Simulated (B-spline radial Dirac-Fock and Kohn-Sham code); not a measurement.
# Diagram lines of Md⁸²⁺

System: the Md⁸²⁺ ion, 1s2 2s2 2p6 3s2 3p6 3d1.

Input file task.json (cfg lists n, l and occupation; rrms is the nuclear radius in fm):

```json
{"items": [{
  "Z": 101,
  "q": 82,
  "cfg": [[1, 0, 2], [2, 0, 2], [2, 1, 6], [3, 0, 2], [3, 1, 6], [3, 2, 1]],
  "A": 258,
  "rrms": 5.8921,
  "do": ["binding"]
}]}
```

Run with: `python xray_run.py task.json out`

Method: ΔSCF Dirac-Fock with Breit, self-energy and vacuum polarisation, finite nucleus, configuration average. Computed with a radial atomic solver. A line energy is the difference of two single-hole energies; the list is a selection of electric-dipole transitions between resolved j subshells. Electron correlation is not included.

| line | energy (keV) | wavelength (Å) |
| --- | --- | --- |
| K-M3 | 141.191 | 0.087813 |
| K-M2 | 139.544 | 0.088849 |
| K-L3 | 124.427 | 0.099644 |
| K-L2 | 118.252 | 0.10485 |
| L1-M3 | 23.828 | 0.52032 |
| L1-M2 | 22.182 | 0.55894 |
| L2-M1 | 20.928 | 0.59243 |
| L3-M1 | 14.753 | 0.84038 |
